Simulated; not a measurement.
Initial-state core-level shifts of neutral francium when its valence configuration changes from [Rn] 7s1. All-electron calculation, Dirac Kohn-Sham, PBE, spin-unpolarised, spherical densities, point nucleus; open shells fill j = l - 1/2 first. Program: a radial shooting solver on a logarithmic mesh with Libxc functionals. Shifts are changes of the shell-averaged eigenvalues in eV (positive: less bound).

valence          2p      4d      6s      6p
5f1          -3.549  -3.548  -3.514  -3.437
6d0.5 7s0.5  -0.278  -0.277  -0.256  -0.259
7p1          -1.217  -1.219  -1.210  -1.164
6d1          -0.518  -0.517  -0.475  -0.481

Cost: 5 timed runs behind this needed 0.23 to 0.27 s of wall time each (median 0.25 s), on one thread (processor not recorded).
